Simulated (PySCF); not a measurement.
The dipole of `[H]/N=[CH]\[GeH]([GeH3])[GeH3]` from its density and from atomic charges.

Coordinates (PBE0-D3(BJ)/def2-SVP, Å) and charges (e) from the PBE0/pcSseg-1 density (PySCF):

```json
{"atom": "N1", "x": "-0.604", "y": "-2.495", "z": "0.963", "Mulliken": "-0.3038", "IAO": "-0.3787", "Hirshfeld": "-0.2172", "ESP-fitted": "-0.7073"}
{"atom": "C2", "x": "-0.988", "y": "-1.752", "z": "0.012", "Mulliken": "-0.2252", "IAO": "-0.1684", "Hirshfeld": "-0.0358", "ESP-fitted": "+0.2788"}
{"atom": "Ge3", "x": "-0.087", "y": "-0.142", "z": "-0.719", "Mulliken": "+0.0993", "IAO": "+0.2039", "Hirshfeld": "+0.1692", "ESP-fitted": "+0.0209"}
{"atom": "Ge4", "x": "-1.441", "y": "1.819", "z": "-0.256", "Mulliken": "+0.0182", "IAO": "+0.2049", "Hirshfeld": "+0.1996", "ESP-fitted": "+0.1076"}
{"atom": "Ge5", "x": "2.121", "y": "0.054", "z": "0.278", "Mulliken": "-0.0265", "IAO": "+0.1915", "Hirshfeld": "+0.2028", "ESP-fitted": "+0.1543"}
{"atom": "H6", "x": "0.296", "y": "-2.182", "z": "1.349", "Mulliken": "+0.1779", "IAO": "+0.2392", "Hirshfeld": "+0.0913", "ESP-fitted": "+0.3861"}
{"atom": "H7", "x": "-1.950", "y": "-2.013", "z": "-0.469", "Mulliken": "+0.1330", "IAO": "+0.1438", "Hirshfeld": "+0.0435", "ESP-fitted": "+0.0582"}
{"atom": "H8", "x": "0.024", "y": "-0.309", "z": "-2.250", "Mulliken": "+0.0391", "IAO": "-0.0561", "Hirshfeld": "-0.0678", "ESP-fitted": "-0.0455"}
{"atom": "H9", "x": "-2.855", "y": "1.654", "z": "-0.844", "Mulliken": "+0.0137", "IAO": "-0.0627", "Hirshfeld": "-0.0651", "ESP-fitted": "-0.0372"}
{"atom": "H10", "x": "-0.786", "y": "3.068", "z": "-0.874", "Mulliken": "+0.0133", "IAO": "-0.0636", "Hirshfeld": "-0.0655", "ESP-fitted": "-0.0302"}
{"atom": "H11", "x": "-1.553", "y": "2.019", "z": "1.267", "Mulliken": "+0.0139", "IAO": "-0.0647", "Hirshfeld": "-0.0659", "ESP-fitted": "-0.0363"}
{"atom": "H12", "x": "2.298", "y": "-1.028", "z": "1.365", "Mulliken": "+0.0076", "IAO": "-0.0713", "Hirshfeld": "-0.0628", "ESP-fitted": "-0.0707"}
{"atom": "H13", "x": "2.295", "y": "1.429", "z": "0.948", "Mulliken": "+0.0173", "IAO": "-0.0617", "Hirshfeld": "-0.0643", "ESP-fitted": "-0.0423"}
{"atom": "H14", "x": "3.223", "y": "-0.136", "z": "-0.778", "Mulliken": "+0.0220", "IAO": "-0.0563", "Hirshfeld": "-0.0619", "ESP-fitted": "-0.0366"}
```

What dipole does each set of charges give (1 e·Å = 4.803 D), and what does the density give?

The full density gives (0.62, 1.56, -0.86) D, 1.88 D in size; dipole vectors point from the negative to the positive end.

```
    scheme    μx    μy     μz  size (D)  share of the full size (%)  angle to the full dipole (°)
  Mulliken  0.80  2.92  -1.37      3.32                         176                             7
       IAO  0.58  1.74  -1.04      2.11                         112                             4
 Hirshfeld  0.40  1.10  -0.67      1.35                          71                             3
ESP-fitted  0.63  1.55  -0.85      1.87                          99                             0
```

Which set comes closest?

Length of the difference vector: ESP-fitted 0.01 D, IAO 0.26 D, Hirshfeld 0.54 D, Mulliken 1.46 D. Closest: ESP-fitted. ESP charges are fitted to the potential around the molecule, whose slowest-falling term is the dipole's. The schemes that divide the density aren't constrained to reproduce the dipole.

What is left for the Hirshfeld atoms' own dipoles?

The Hirshfeld atoms' densities add up to the full density, so μ = Σ q r + Σ (atomic dipoles). The atomic dipoles sum to (0.62, 1.56, -0.86) − (0.40, 1.10, -0.67) = (0.22, 0.46, -0.19) D, 0.54 D in size.

With the origin at the mean of the coordinates, (0.000, -0.001, -0.001) Å, which are the largest single terms, by size, of the ESP-fitted dipole along the direction of the full one?

N1 +9.17, H6 -4.30, C2 -2.38, Ge4 +0.59, H7 -0.59 D; all 14 atoms together +1.87 D. The single terms depend on the origin, their sum doesn't.

Give the size of the full dipole in other units.

1.88 D = 0.741 au = 0.392 e·Å = 6.28 × 10⁻³⁰ C·m.

Geometry: PBE0-D3(BJ)/def2-SVP, one conformer, isolated molecule. The calculation is non-relativistic, for germanium too.

These values come from a run that also computed NMR shieldings. Hardware: Arm Neoverse N1, one thread, no GPU (shared host). Cost: 68 s wall, 0.88 GiB resident at most.

The values belong to the conformer `[H]/[N:1]=[CH:2]\[GeH:3]([GeH3:4])[GeH3:5]`: N1–C2–Ge3–Ge4 -113°.
